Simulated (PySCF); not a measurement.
C7H3NSe2.
Bonds: C1–C2 (triple), C2–C3, C3–C4, C4–N5 (triple), C3–C6 (double), C6–Se7, Se7–C8, C8–C9 (double), C9–Se10, C6–Se10. Hydrogens: H11 on C1; H12 on C8; H13 on C9.

Linear response at CAM-B3LYP/def2-SVPD (PySCF, frozen core in the response, non-relativistic). Geometry: PBE0-D3(BJ)/def2-SVP; no solvent, vibrations or thermal averaging. The CAM-B3LYP/def2-SVPD calculation is non-relativistic and has no spin–orbit coupling, an omission that weighs most on selenium.

Static isotropic polarisability: 143.06 au (21.20 Å³), principal values 78.5, 158.3, 192.4 au.

Task: What is the polarisability at 1064 nm and at the sodium D line?

Result: 146.23 au at 1064 nm (+2.2 %), 155.27 au at 589.3 nm (+8.5 %). The rise at 589.3 nm is 3.86 times that at 1064 nm; a pure ω² law gives 3.26. The lowest singlet lies at 332 nm, shorter than both wavelengths.

Task: What is the isotropic C6 coefficient between two such molecules, C6 = (3/π)∫α(iω)² dω?

Result: 6400 au (Eh·bohr⁶) by a ten-point quadrature over imaginary frequencies, which is 3820 eV·Å⁶ or 369 J·nm⁶/mol.

Task: Which effective excitation energy ω̄ makes London's formula C6 = (3/4)α²ω̄ exact here?

Result: ω̄ = 4·C6/(3α²) = 0.417 Eh = 11.3 eV. A one-pole form α(ω) = α/(1 − ω²/ω̄²) fitted to the 1064 nm value gives 7.9 eV.

Task: What molar refraction at the D line follows from R = (4π/3)·N_A·α′, with α′ the polarisability volume?

Result: α′ = 23.01 Å³ gives R = 58.04 cm³/mol, for isolated, non-vibrating species.

Task: How anisotropic is the static polarisability, by Δα² = ½[(α1 − α2)² + (α2 − α3)² + (α3 − α1)²]?

Result: Δα = 101.2 au, or 0.71 of the isotropic value.

Task: The lowest 6 singlets have (eV, f): 3.73, 0.000; 3.83, 0.325; 4.76, 0.016; 4.94, 0.000; 5.26, 0.002; 5.50, 0.004. What share of the static polarisability do they carry in the sum over states α = Σ f/ω²?

Result: 17.08 au, 11.9 % of α; the largest term, 16.41 au, is that of the state at 3.83 eV. Their oscillator strengths add up to 0.35. Higher states carry the rest.

Task: What n − 1 at the D line would an ideal gas of it have at 273.15 K and 1 atm (2.6868 × 10¹⁹ cm⁻³), by n − 1 = 2π·N·α′?

Result: 38.84 × 10⁻⁴, a formal value whether or not that pressure can be reached.

Task: What three-body coefficient follows from the one-pole estimate C9 = (3/4)·α·C6?

Result: 687000 au. This is an estimate from the two numbers above, not a computed integral.

The TDDFT CAM-B3LYP/def2-SVPD run behind this (13 atoms in its input) took 2.5 min (wall time) on one thread (processor not recorded).
